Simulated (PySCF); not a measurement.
Molecule: `N[SiH2]C1CCC1`, C₄H₁₁NSi.

Geometry (Å), atoms numbered from 1 in this order:
```xyz
17

N    -2.609    0.380   -0.088
Si   -1.165    0.974   -0.818
C     0.070   -0.462   -0.769
C     0.434   -0.945    0.648
C     1.771   -0.202    0.535
C     1.533   -0.029   -0.970
H    -2.933   -0.544   -0.326
H    -3.395    1.003    0.000
H    -0.753    2.097    0.025
H    -1.277    1.432   -2.215
H    -0.240   -1.267   -1.439
H     0.559   -2.026    0.710
H    -0.226   -0.623    1.451
H     1.769    0.747    1.070
H     2.659   -0.764    0.819
H     1.689    0.973   -1.367
H     2.109   -0.733   -1.570
```

Frames of a GFN2-xTB Langevin trajectory at 300 K; GIAO PBE0/pcSseg-1 shieldings in PySCF, gas phase, non-relativistic; equivalent atoms averaged within each frame.

Chemical shifts δ = σref − σ; $^{15}$N (σref 267.73) against NH3; TMS for $^{29}$Si (σref 349.16), $^{13}$C (σref 186.93), $^{1}$H (σref 31.72), all at this level. The references are static minima.

**Question.** How do the shifts (ppm) fluctuate along the trajectory?

**Answer.** 
```csv
time (fs),N1,Si2,C4/C6,C3,C5,H9/H10,H12/H17,H11,H13/H16,H15
optimised geometry,4.8,-30.4,22.4,17.6,21.0,4.80,2.41,1.84,1.96,2.06
250,-6.3,-29.6,20.7,19.3,16.1,4.93,2.61,2.37,2.27,1.63
425,-10.2,-24.8,28.6,17.6,20.6,4.07,3.54,1.66,2.39,2.21
625,0.3,-16.7,31.2,21.4,25.0,4.63,3.81,1.62,2.43,2.45
800,-6.9,-13.7,25.4,14.9,17.2,5.11,2.78,1.29,2.88,2.54
1000,13.8,-23.4,23.5,18.3,17.1,4.86,2.23,1.92,2.86,1.86
mean of frames,-1.9,-21.7,25.9,18.3,19.2,4.72,2.99,1.77,2.57,2.14
standard deviation,9.5,6.4,4.1,2.4,3.7,0.40,0.66,0.40,0.28,0.39
```

5 frames give an uncertainty of the mean of about the standard deviation over 2.2 at best, since frames this close in time may not be independent; classical motion lacks zero-point vibration, and the reference would need the same averaging.

Time and hardware: 6 timed runs behind this (PBE0/pcSseg-1 NMR shielding; inputs of 17 atoms) took 13 to 19 s of wall time each (median 13 s), on one thread of Arm Neoverse V2 (where recorded). Some hosts were shared with other jobs.
